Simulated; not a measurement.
The numbers below are computed, except where a source is named.
Species: Fl. Configuration: [Rn] 5f14 6d10 7s2 7p2 (a chosen configuration; the ground configuration is not known).

Level of theory: Dirac Kohn-Sham, PBEsol, spin-unpolarised, spherical densities, finite nucleus; open shells fill j = l - 1/2 first; Fermi nuclear charge, rms radius 6.1 fm (estimated from 0.836 A^(1/3) + 0.57 fm) (a radial shooting solver on a logarithmic mesh with Libxc functionals).

Energy parts (eV):
part                       energy
total                 -1353358.23
kinetic                1972471.59
electron-nucleus      -3785854.97
Hartree                 479572.15
exchange-correlation    -19546.99

Orbitals (lengths in bohr, moments of r in powers of bohr; r(90%) holds 90 % of the orbital's charge):
orbital  occ.  eigenvalue (eV)       <r>  r(90%)      <r^2>
1s1/2       2        -200855.8  0.009490  0.0182  0.0001323
2s1/2       2        -41169.30   0.03887  0.0631   0.001870
2p1/2       2        -40221.41   0.02993  0.0529   0.001188
2p3/2       4        -28214.65   0.04369  0.0713   0.002335
3s1/2       2        -11074.46    0.1034   0.154    0.01243
3p1/2       2        -10587.38   0.09525   0.146    0.01078
3p3/2       4        -7675.909    0.1198   0.180    0.01675
3d3/2       4        -6889.696    0.1020   0.159    0.01223
3d5/2       6        -6403.940    0.1086   0.167    0.01373
4s1/2       2        -3189.181    0.2219   0.319    0.05588
4p1/2       2        -2945.514    0.2170   0.316    0.05392
4p3/2       4        -2111.219    0.2616   0.377    0.07784
4d3/2       4        -1727.415    0.2527   0.373    0.07361
4d5/2       6        -1595.411    0.2644   0.389    0.08033
4f5/2       6        -1092.284    0.2434   0.370    0.06833
4f7/2       8        -1053.217    0.2488   0.377    0.07125
5s1/2       2        -840.5456    0.4378   0.616     0.2147
5p1/2       2        -729.7493    0.4436   0.629     0.2214
5p3/2       4        -487.5121    0.5303   0.750     0.3157
5d3/2       4        -324.9655    0.5584   0.804     0.3533
5d5/2       6        -291.1219    0.5838   0.840     0.3858
6s1/2       2        -158.0506    0.8861    1.24     0.8744
6p1/2       2        -116.9493    0.9397    1.33     0.9874
5f5/2       6         -98.3303    0.6668   1.000     0.5153
5f7/2       8         -90.9552    0.6826    1.02     0.5402
6p3/2       4         -64.3139     1.167    1.66      1.526
6d3/2       4         -17.0725     1.497    2.23      2.578
7s1/2       2         -13.2242     2.212    3.22      5.532
6d5/2       6         -12.7995     1.618    2.43      3.032
7p1/2       2          -4.9455     2.803    4.25      9.116
7p3/2       0          -1.3509     4.372    6.92      22.87

The highest occupied level is 7p1/2 at -4.945 eV. Summed over all electrons, <r^2> = 83.45 bohr^2, which gives a Langevin (diamagnetic) susceptibility term of -66.1 x 10^-6 cm^3/mol. The electron density at the nucleus is 4.189e+07 e/bohr^3.

The run behind this needed 0.19 s on one thread (processor not recorded).
